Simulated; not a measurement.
Results of a calculation; reference values are marked as such.
All-electron atom: Ir4+ in [Xe] 4f14 5d5. Level of theory: Dirac Kohn-Sham, PBE, spin-unpolarised, spherical densities, finite nucleus; open shells are shared between the two j in proportion to 2j + 1; Fermi nuclear charge, rms radius 5.4032 fm (a radial shooting solver on a logarithmic mesh with Libxc functionals).

Unscreened Slater integrals over Kohn-Sham orbitals (eV). Large and small components are both included.

integral          value
F0(5d5/2,5d5/2)  16.383
F2(5d5/2,5d5/2)  8.6504
F4(5d5/2,5d5/2)  5.7780
F0(5d5/2,5d3/2)  16.592
F2(5d5/2,5d3/2)  8.7529
G2(5d5/2,5d3/2)  8.7430
G4(5d5/2,5d3/2)  5.8406
F0(5d5/2,5p3/2)  18.340
F2(5d5/2,5p3/2)  9.2810
G1(5d5/2,5p3/2)  11.287
G3(5d5/2,5p3/2)  7.0197
F0(5d5/2,4f7/2)  20.975
F2(5d5/2,4f7/2)  5.0523
F4(5d5/2,4f7/2)  2.3829
G1(5d5/2,4f7/2)  1.7219
G3(5d5/2,4f7/2)  1.6064
G5(5d5/2,4f7/2)  1.2810
F0(5d3/2,5d3/2)  16.811
F2(5d3/2,5d3/2)  8.8715
F0(5d3/2,5p3/2)  18.655
F2(5d3/2,5p3/2)  9.5434
G1(5d3/2,5p3/2)  11.770
G3(5d3/2,5p3/2)  7.3190
F0(5d3/2,4f7/2)  21.472
F2(5d3/2,4f7/2)  5.3152
G3(5d3/2,4f7/2)  1.7252
G5(5d3/2,4f7/2)  1.3711
F0(5p3/2,5p3/2)  21.413
F2(5p3/2,5p3/2)  11.582
F0(5p3/2,4f7/2)  26.342
F2(5p3/2,4f7/2)  8.1666
G2(5p3/2,4f7/2)  3.1780
G4(5p3/2,4f7/2)  2.6690
F0(4f7/2,4f7/2)  46.391
F2(4f7/2,4f7/2)  22.839
F4(4f7/2,4f7/2)  14.498
F6(4f7/2,4f7/2)  10.480

Time and hardware: the calculation behind this took 0.23 s (wall time) on one thread (processor not recorded).
